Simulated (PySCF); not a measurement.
## ZnMe2(py)2: computed shieldings and shifts

ZnMe2(py)2, C12H16N2Zn, point group C1.

Geometry:
| atom | x (Å) | y (Å) | z (Å) |
| --- | --- | --- | --- |
| Zn1 | 1.608 | -0.017 | 0.800 |
| C2 | 1.338 | 0.211 | 2.777 |
| H3 | 1.777 | 1.160 | 3.135 |
| H4 | 1.843 | -0.590 | 3.346 |
| H5 | 0.288 | 0.212 | 3.129 |
| C6 | 2.988 | -0.259 | -0.638 |
| H7 | 3.493 | -1.237 | -0.545 |
| H8 | 3.784 | 0.503 | -0.563 |
| H9 | 2.621 | -0.207 | -1.682 |
| N10 | 0.215 | 1.551 | -0.046 |
| C11 | -0.647 | 2.179 | 0.752 |
| C12 | -1.564 | 3.112 | 0.275 |
| C13 | -1.574 | 3.397 | -1.089 |
| C14 | -0.667 | 2.742 | -1.919 |
| C15 | 0.212 | 1.825 | -1.350 |
| H16 | -0.589 | 1.917 | 1.813 |
| H17 | -2.253 | 3.605 | 0.963 |
| H18 | -2.280 | 4.123 | -1.500 |
| H19 | -0.636 | 2.938 | -2.993 |
| H20 | 0.952 | 1.287 | -1.950 |
| N21 | 0.029 | -1.527 | 0.213 |
| C22 | -0.958 | -1.841 | 1.051 |
| C23 | -1.952 | -2.759 | 0.724 |
| C24 | -1.909 | -3.369 | -0.528 |
| C25 | -0.875 | -3.039 | -1.401 |
| C26 | 0.076 | -2.110 | -0.984 |
| H27 | -0.937 | -1.335 | 2.021 |
| H28 | -2.742 | -2.991 | 1.441 |
| H29 | -2.670 | -4.097 | -0.818 |
| H30 | -0.799 | -3.494 | -2.390 |
| H31 | 0.916 | -1.819 | -1.622 |

GIAO calculations in PySCF 2.14.0 with density-fitted response routines on the PBE0-D3(BJ)/def2-SVP structure: isolated species, non-relativistic, equivalent atoms averaged; basis pcSseg-1 (pcSseg-2 on Zn).

(1) Give the isotropic shieldings (ppm) with B3LYP, PBE, PBE0.

(2) And the chemical shifts, against references computed in the same way?

(3) Which part of the shielding of Zn1 depends on the functional?

Answers

(1) 
```tsv
atoms	environment	B3LYP	PBE	PBE0
Zn1	Zn bonded to 2 C, 2 N	1424	1341	1442
N10/N21	nitrogen bonded to 2 C, Zn	-76.3	-67.9	-67.7
C11/C15/C22/C26	carbon bonded to C, N, H	24.1	28.5	29.5
C13/C24	carbon bonded to 2 C, H	36.2	41.0	41.6
C12/C14/C23/C25	carbon bonded to 2 C, H	49.8	52.6	55.5
C2/C6	carbon bonded to Zn, 3 H	200.4	201.1	205.6
H16/H20/H27/H31	hydrogen on a carbon bonded to C, N	22.46	22.27	22.24
H18/H29	hydrogen on a carbon bonded to 2 C	23.86	23.71	23.61
H17/H19/H28/H30	hydrogen on a carbon bonded to 2 C	24.27	24.07	24.02
H3/H4/H5/H7/H8/H9	hydrogen on a carbon bonded to Zn	32.04	31.80	31.93
HOMO–LUMO gap (eV)	–	3.75	2.08	4.20
```

(2) 
| atoms | nucleus, reference | B3LYP | PBE | PBE0 |
| --- | --- | --- | --- | --- |
| N10/N21 | $^{15}$N, NH3 | 339.8 | 333.0 | 333.4 |
| C11/C15/C22/C26 | $^{13}$C, TMS | 155.2 | 151.5 | 154.9 |
| C13/C24 | $^{13}$C, TMS | 143.0 | 139.1 | 142.8 |
| C12/C14/C23/C25 | $^{13}$C, TMS | 129.4 | 127.5 | 128.9 |
| C2/C6 | $^{13}$C, TMS | -21.2 | -21.1 | -21.2 |
| H16/H20/H27/H31 | $^{1}$H, TMS | 8.92 | 8.93 | 9.03 |
| H18/H29 | $^{1}$H, TMS | 7.52 | 7.49 | 7.66 |
| H17/H19/H28/H30 | $^{1}$H, TMS | 7.12 | 7.13 | 7.24 |
| H3/H4/H5/H7/H8/H9 | $^{1}$H, TMS | -0.65 | -0.60 | -0.66 |

(3) Diamagnetic: B3LYP 2528, PBE 2528, PBE0 2529 ppm; paramagnetic: B3LYP -1104, PBE -1187, PBE0 -1087 ppm. The diamagnetic part, set mainly by inner electrons, hardly moves; the paramagnetic part goes with low-lying magnetically allowed excitations and carries the spread.

Experimental scales use liquid or dissolved standards, which lie at an offset from isolated NH3 (liquid NH3: subtract about 20 ppm). Unscaled 15N shifts of sp2 nitrogen often come out too high even then, by a few to some tens of ppm.

Wall-clock times with 31 atoms in the input: B3LYP/pcSseg-1 Zn:pcSseg-2 NMR shielding, 76 s; PBE/pcSseg-1 Zn:pcSseg-2 NMR shielding, 85 s; PBE0/pcSseg-1 Zn:pcSseg-2 NMR shielding, 1.7 min. They ran on 2 threads of Intel Xeon 6975P-C. The times give a sense of scale, and aren't a controlled comparison. The hosts were shared, so the times are rough.
